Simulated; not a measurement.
Values are calculated unless marked as measured or tabulated.
Species: Kr. Configuration: [Ar] 3d10 4s1 4p6 4f1 (not the ground configuration).

Code: a radial shooting solver on a logarithmic mesh with Libxc functionals. Model: Dirac Kohn-Sham, PBEsol, spin-unpolarised, spherical densities, point nucleus; open shells fill j = l - 1/2 first.

Energy parts (hartree):
total: -2787.66802
kinetic: 2862.46371
electron-nucleus: -6723.63200
Hartree: 1167.88559
exchange-correlation: -94.38533

Orbitals (lengths in bohr, moments of r in powers of bohr; r(90%) holds 90 % of the orbital's charge):
| orbital | occ. | eigenvalue (hartree) | r(90%) | <r^2> | <r^4> |
|---|---|---|---|---|---|
| 1s1/2 | 2 | -520.1855 | 0.0742 | 0.002320 | 0.00001388 |
| 2s1/2 | 2 | -68.86986 | 0.284 | 0.03969 | 0.002727 |
| 2p1/2 | 2 | -62.29306 | 0.258 | 0.03042 | 0.001865 |
| 2p3/2 | 4 | -60.31707 | 0.263 | 0.03185 | 0.002027 |
| 3s1/2 | 2 | -10.11205 | 0.789 | 0.3236 | 0.1658 |
| 3p1/2 | 2 | -7.79040 | 0.814 | 0.3333 | 0.1872 |
| 3p3/2 | 4 | -7.49933 | 0.829 | 0.3464 | 0.2020 |
| 3d3/2 | 4 | -3.44923 | 0.905 | 0.3764 | 0.3006 |
| 3d5/2 | 6 | -3.40126 | 0.911 | 0.3816 | 0.3089 |
| 4s1/2 | 1 | -1.21505 | 2.26 | 2.664 | 11.15 |
| 4p1/2 | 2 | -0.69772 | 2.69 | 3.683 | 22.71 |
| 4p3/2 | 4 | -0.67047 | 2.75 | 3.833 | 24.61 |
| 4f5/2 | 1 | -0.01579 | 24.2 | 335.7 | 151300 |
| 4f7/2 | 0 | -0.01579 | 24.2 | 335.7 | 151300 |

The highest occupied level is 4f5/2 at -0.430 eV. The density falls to 0.001 e/bohr^3 at r = 3.75 bohr. Summed over all electrons, <r^2> = 367.9 bohr^2, which gives a Langevin (diamagnetic) susceptibility term of -291 x 10^-6 cm^3/mol.

Timing: the run behind this took 0.17 s of wall time on one thread (processor not recorded).
